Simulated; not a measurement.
The numbers below are computed, except where a source is named.
Ionisation ladder of cerium, from Ce XLV to Ce LVIII. Each ion is in the ground configuration listed by NIST, and IE = E(next ion) - E(this ion), with E = 0 for the bare nucleus. Level of theory: non-relativistic Kohn-Sham, PBE, spin-polarised, spherical densities, point nucleus; open shells are filled with parallel spins first (spin-orbit coupling, left out, can overturn this in heavy ions); relativity is left out, which matters for an element this heavy (a radial shooting solver on a logarithmic mesh with Libxc functionals).

species    configuration  E (hartree)  IE, Delta-SCF (eV)  IE, NIST (eV)    kind  error (eV)
Ce XLV      [Ne] 3s2 3p2   -6766.1845              3439.2           3570  theory      -130.8
Ce XLVI     [Ne] 3s2 3p1   -6639.7963              3526.6           3672  theory      -145.4
Ce XLVII        [Ne] 3s2   -6510.1950              3707.2           3865  theory      -157.8
Ce XLVIII       [Ne] 3s1   -6373.9594              3800.2           3963  theory      -162.8
Ce XLIX             [Ne]   -6234.3044              8977.1           9020  theory       -42.9
Ce L        [He] 2s2 2p5   -5904.4013              9215.4           9269  theory       -53.6
Ce LI       [He] 2s2 2p4   -5565.7431              9449.7           9545  theory       -95.3
Ce LII      [He] 2s2 2p3   -5218.4726              9769.3           9803  theory       -33.7
Ce LIII     [He] 2s2 2p2   -4859.4591             10016.0          10542  theory      -526.0
Ce LIV      [He] 2s2 2p1   -4491.3781             10258.5          10840  theory      -581.5
Ce LV           [He] 2s2   -4114.3847             10595.4          11210  theory      -614.6
Ce LVI          [He] 2s1   -3725.0105             10826.0        11459.9  theory      -633.9
Ce LVII             [He]   -3327.1627               44777        46840.3  theory     -2063.0
Ce LVIII             1s1   -1681.6263               45759        47965.9  theory     -2206.5

Reference values: NIST Atomic Spectra Database (exp. = measured, semi-emp. = semi-empirical, theory = theoretical value adopted there). The ionisation energy per charge of the ion left behind rises most, in proportion, at Ce LVII ([He]), from 193.32 to 785.57 eV. Relativity is left out here, which matters for elements this heavy. Open shells are spherical and high-spin; term and fine-structure splittings are not resolved.

Time and hardware: 14 timed runs behind this took 0.03 to 0.1 s of wall time each (median 0.06 s), on one thread (processor not recorded).
